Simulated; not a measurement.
Trial structure: C3H9O2Si (intended: SMILES CCO[SiH](C)[O]), flat 2D drawing taken as the geometry.

```xyz
15

C     -2.7940     0.0055     0.0000
C     -1.2100    -0.3101     0.0000
O      0.3740    -0.6256     0.0000
Si     1.4392     0.5884     0.0000
C      2.6532    -0.4769     0.0000
O      0.2252     1.6536     0.0000
H     -3.8604     0.2179     0.0000
H     -2.5817     1.0709     0.0000
H     -3.0064    -1.0608     0.0000
H     -1.4238    -1.3836     0.0000
H     -0.9954     0.7674     0.0000
H      2.4108     1.6956     0.0000
H      3.4636    -1.1880     0.0000
H      1.9418    -1.2876     0.0000
H      3.3640     0.3332     0.0000
```
Charge 0, spin multiplicity 2.

**Question.** Describe the outcome of relaxing it with PBE0/def2-TZVP, unrestricted.

**Answer.** After 48 energy evaluations the energy has fallen by 382.9 kcal/mol and it rearranges, SMILES C[CH]O[Si@@H](C)O. Against the intended bonding: No longer counted as bonds: C2–H11 (1.10 → 3.58 Å). Newly counted as bonds: O6–H11 (1.51 → 0.96 Å). The end point (C1): minimum.

Final geometry:
Bond lengths (Å): C1–C2 1.480, C1–H7 1.102, C1–H8 1.097, C1–H9 1.091, C2–O3 1.355, C2–H10 1.084, O3–Si4 1.653, Si4–C5 1.844, Si4–O6 1.644, Si4–H12 1.489, C5–H13 1.093, C5–H14 1.092, C5–H15 1.092, O6–H11 0.957; angles (°): C2–C1–H7 112.4, C2–C1–H8 112.0, C2–C1–H9 110.1, H7–C1–H8 107.4, H7–C1–H9 107.5, H8–C1–H9 107.3, C1–C2–O3 120.3, C1–C2–H10 121.2, O3–C2–H10 113.2, C2–O3–Si4 130.0, O3–Si4–C5 106.3, O3–Si4–O6 112.6, O3–Si4–H12 107.7, C5–Si4–O6 107.3, C5–Si4–H12 113.9, O6–Si4–H12 109.1, Si4–C5–H13 110.2, Si4–C5–H14 110.8, Si4–C5–H15 110.6, H13–C5–H14 108.3, H13–C5–H15 108.2, H14–C5–H15 108.6, Si4–O6–H11 118.2.

The intended structure (SMILES CCO[SiH](C)[O]) lies 20.2 kcal/mol higher at this level. At the end point <S²> = 0.75. The run left the plane of its flat start without a push: numerical noise or an electronic solution of lower symmetry broke it. Bonds are judged by distance (1.2 times the sum of covalent radii, 1.32 for bridging hydrogen, 1.5 where pieces are held stiffly; atoms across a flat four-ring of two O, N, S or halogen bridges, and doubly bridged s-block atoms, are not joined).
